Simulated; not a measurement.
Rf2+, 102 electrons, occupied as [Rn] 5f14 7s2.

All-electron calculation, scalar-relativistic Kohn-Sham, PBE, spin-unpolarised, spherical densities, finite nucleus; Fermi nuclear charge, rms radius 5.95 fm (estimated from 0.836 A^(1/3) + 0.57 fm). Program: a radial shooting solver on a logarithmic mesh with Libxc functionals.

Energy parts (Ry):
total: -76920.3592
kinetic: 96204.1754
electron-nucleus: -199863.4946
Hartree: 27923.0121
exchange-correlation: -1184.0521

Orbitals (lengths in bohr, moments of r in powers of bohr):
1s: occ. 2; eigenvalue (Ry) -11588.10; <r^2> 0.0001812; <1/r> 156.3; <r^4> 9.865e-08; <r> 0.01124
2s: occ. 2; eigenvalue (Ry) -2278.310; <r^2> 0.002660; <1/r> 36.93; <r^4> 0.00001262; <r> 0.04712
2p: occ. 6; eigenvalue (Ry) -1795.638; <r^2> 0.002577; <1/r> 28.35; <r^4> 0.00001338; <r> 0.04576
3s: occ. 2; eigenvalue (Ry) -598.0522; <r^2> 0.01713; <1/r> 13.40; <r^4> 0.0004447; <r> 0.1222
3p: occ. 6; eigenvalue (Ry) -467.6080; <r^2> 0.01949; <1/r> 11.05; <r^4> 0.0005948; <r> 0.1295
3d: occ. 10; eigenvalue (Ry) -375.4442; <r^2> 0.01645; <1/r> 10.07; <r^4> 0.0004697; <r> 0.1187
4s: occ. 2; eigenvalue (Ry) -163.9732; <r^2> 0.07716; <1/r> 5.874; <r^4> 0.008482; <r> 0.2615
4p: occ. 6; eigenvalue (Ry) -121.6012; <r^2> 0.09384; <1/r> 4.963; <r^4> 0.01274; <r> 0.2876
4d: occ. 10; eigenvalue (Ry) -86.46971; <r^2> 0.1012; <1/r> 4.467; <r^4> 0.01556; <r> 0.2969
4f: occ. 14; eigenvalue (Ry) -51.87548; <r^2> 0.09405; <1/r> 4.123; <r^4> 0.01512; <r> 0.2850
5s: occ. 2; eigenvalue (Ry) -39.86686; <r^2> 0.3085; <1/r> 2.743; <r^4> 0.1325; <r> 0.5253
5p: occ. 6; eigenvalue (Ry) -26.11309; <r^2> 0.4038; <1/r> 2.302; <r^4> 0.2310; <r> 0.5998
5d: occ. 10; eigenvalue (Ry) -13.84268; <r^2> 0.5375; <1/r> 1.942; <r^4> 0.4315; <r> 0.6882
6s: occ. 2; eigenvalue (Ry) -7.05698; <r^2> 1.448; <1/r> 1.174; <r^4> 2.998; <r> 1.139
6p: occ. 6; eigenvalue (Ry) -3.81492; <r^2> 2.333; <1/r> 0.8983; <r^4> 8.118; <r> 1.441
5f: occ. 14; eigenvalue (Ry) -2.66924; <r^2> 1.050; <1/r> 1.411; <r^4> 2.163; <r> 0.9357
7s: occ. 2; eigenvalue (Ry) -1.49229; <r^2> 8.919; <1/r> 0.4442; <r^4> 114.7; <r> 2.829
6d: occ. 0; eigenvalue (Ry) -1.34061; <r^2> 5.744; <1/r> 0.5663; <r^4> 55.07; <r> 2.232
7p: occ. 0; eigenvalue (Ry) -0.93557; <r^2> 15.67; <1/r> 0.3321; <r^4> 352.7; <r> 3.749

The highest occupied level is 7s at -20.304 eV. Summed over all electrons, <r^2> = 61.24 bohr^2, which gives a Langevin (diamagnetic) susceptibility term of -48.5 x 10^-6 cm^3/mol.

Cost: the calculation behind this needed 15 s of wall time on one thread (processor not recorded).
